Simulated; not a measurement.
CH$_{6}$ClNOSi, SMILES `CO[SiH](N)Cl`. Total charge 0; spin multiplicity 1.

Cartesian coordinates in Å:
```
C 0.518 -1.446 1.144
O -0.371 -0.567 0.490
Si 0.088 0.555 -0.601
N -1.203 1.489 -1.163
Cl 1.429 1.817 0.323
H 1.189 -0.899 1.814
H 1.124 -2.013 0.428
H -0.072 -2.150 1.733
H 0.769 -0.103 -1.737
H -1.843 1.121 -1.847
H -1.629 2.194 -0.584
```

(1) List the harmonic frequencies (cm⁻¹, unscaled) at PBE0-D4/def2-TZVP. (Estimate.)

(2) Is this a minimum?

(3) Give the ideal-gas thermochemistry at 298.15 K and 1 bar (rigid rotor, harmonic oscillator; point group C1, symmetry number 1).

(4) Rotational constants (cm⁻¹)?

Answers

(1) The program gave: 50, 94, 141, 158, 252, 307, 332, 356, 523, 727, 783, 856, 896, 940, 1147, 1183, 1216, 1480, 1495, 1499, 1575, 2248, 3022, 3089, 3128, 3612, 3709.

(2) Yes, all 27 modes are real.

(3) Zero-point energy 208.3 kJ/mol; H(298) − E = 231.6 kJ/mol; entropy 369.9 J/(mol·K), of which translation 167.7, rotation 114.7, vibration 87.6; G(298) − E = 121.4 kJ/mol. Modes under 100 cm⁻¹ are hindered rotations or soft bends, so the harmonic entropy is rough.

(4) 0.1203, 0.08891, 0.05533.

Wall times of runs on this molecule (11 atoms): PBE0-D4/def2-TZVP relaxation, 87 s; PBE0-D4/def2-TZVP vibrational analysis, 2.7 min. They ran on 4 threads of Arm Neoverse V1. The hosts were shared with other jobs. The program was a development build.
